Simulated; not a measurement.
The numbers below are computed, except where a source is named.
Mn4+, configuration [Ar] 3d3.

Level of theory: scalar-relativistic Kohn-Sham, r2SCAN, spin-polarised, spherical densities, finite nucleus; open shells are filled with parallel spins first; meta-GGA in the generalised Kohn-Sham scheme; Fermi nuclear charge, rms radius 3.7057 fm (a radial shooting solver on a logarithmic mesh with Libxc functionals).

Energy parts (eV):
part                      energy
total                 -31420.777
kinetic                31772.810
electron-nucleus      -73782.723
Hartree                11967.044
exchange-correlation   -1377.908

Orbitals (lengths in bohr, moments of r in powers of bohr; <r^-3> diverges for s and p1/2; r(90%) holds 90 % of the orbital's charge):
[
 {"orbital": "1s up", "occ.": "1", "eigenvalue (eV)": "-6511.658", "<r>": "0.06092", "r(90%)": "0.109", "<r^2>": "0.004992", "<r^-3>": "-"},
 {"orbital": "1s down", "occ.": "1", "eigenvalue (eV)": "-6511.685", "<r>": "0.06092", "r(90%)": "0.109", "<r^2>": "0.004992", "<r^-3>": "-"},
 {"orbital": "2s up", "occ.": "1", "eigenvalue (eV)": "-813.5185", "<r>": "0.2790", "r(90%)": "0.433", "<r^2>": "0.09198", "<r^-3>": "-"},
 {"orbital": "2s down", "occ.": "1", "eigenvalue (eV)": "-811.3110", "<r>": "0.2784", "r(90%)": "0.431", "<r^2>": "0.09157", "<r^-3>": "-"},
 {"orbital": "2p up", "occ.": "3", "eigenvalue (eV)": "-696.6925", "<r>": "0.2472", "r(90%)": "0.405", "<r^2>": "0.07516", "<r^-3>": "417.9"},
 {"orbital": "2p down", "occ.": "3", "eigenvalue (eV)": "-695.0092", "<r>": "0.2466", "r(90%)": "0.404", "<r^2>": "0.07473", "<r^-3>": "419.7"},
 {"orbital": "3s up", "occ.": "1", "eigenvalue (eV)": "-147.5234", "<r>": "0.8315", "r(90%)": "1.24", "<r^2>": "0.7935", "<r^-3>": "-"},
 {"orbital": "3s down", "occ.": "1", "eigenvalue (eV)": "-142.4892", "<r>": "0.8360", "r(90%)": "1.24", "<r^2>": "0.8025", "<r^-3>": "-"},
 {"orbital": "3p up", "occ.": "3", "eigenvalue (eV)": "-114.3232", "<r>": "0.8687", "r(90%)": "1.32", "<r^2>": "0.8803", "<r^-3>": "54.89"},
 {"orbital": "3p down", "occ.": "3", "eigenvalue (eV)": "-109.3069", "<r>": "0.8746", "r(90%)": "1.33", "<r^2>": "0.8928", "<r^-3>": "53.76"},
 {"orbital": "3d up", "occ.": "3", "eigenvalue (eV)": "-62.4606", "<r>": "0.9577", "r(90%)": "1.56", "<r^2>": "1.121", "<r^-3>": "5.387"},
 {"orbital": "3d down", "occ.": "0", "eigenvalue (eV)": "-57.2875", "<r>": "0.9714", "r(90%)": "1.59", "<r^2>": "1.159", "<r^-3>": "5.290"},
 {"orbital": "4s up", "occ.": "0", "eigenvalue (eV)": "-41.4038", "<r>": "2.140", "r(90%)": "3.08", "<r^2>": "5.154", "<r^-3>": "-"},
 {"orbital": "4p up", "occ.": "0", "eigenvalue (eV)": "-33.3897", "<r>": "2.399", "r(90%)": "3.48", "<r^2>": "6.495", "<r^-3>": "8.488"}
]

The highest occupied level is 3d up at -62.461 eV. Spin moment in Bohr magnetons: 3. The electron density at the nucleus is 1.325e+04 e/bohr^3 (large components only). The density falls to 0.001 e/bohr^3 at r = 2.50 bohr. For comparison, the ionisation energy in NIST's Atomic Spectra Database is 72.4 eV (semi-empirical). In exact Kohn-Sham theory the highest level is minus the ionisation energy, but local and semilocal functionals leave it too shallow, through self-interaction and a potential that decays too fast; potentials with the right tail come closer. Summed over all electrons, <r^2> = 10.92 bohr^2, which gives a Langevin (diamagnetic) susceptibility term of -8.65 x 10^-6 cm^3/mol. The spin density at the nucleus is -0.739 e/bohr^3 (1s 0.024, 2s -2.279, 3s 1.516).

Time and hardware: the run behind this took 0.18 s on one thread (processor not recorded).
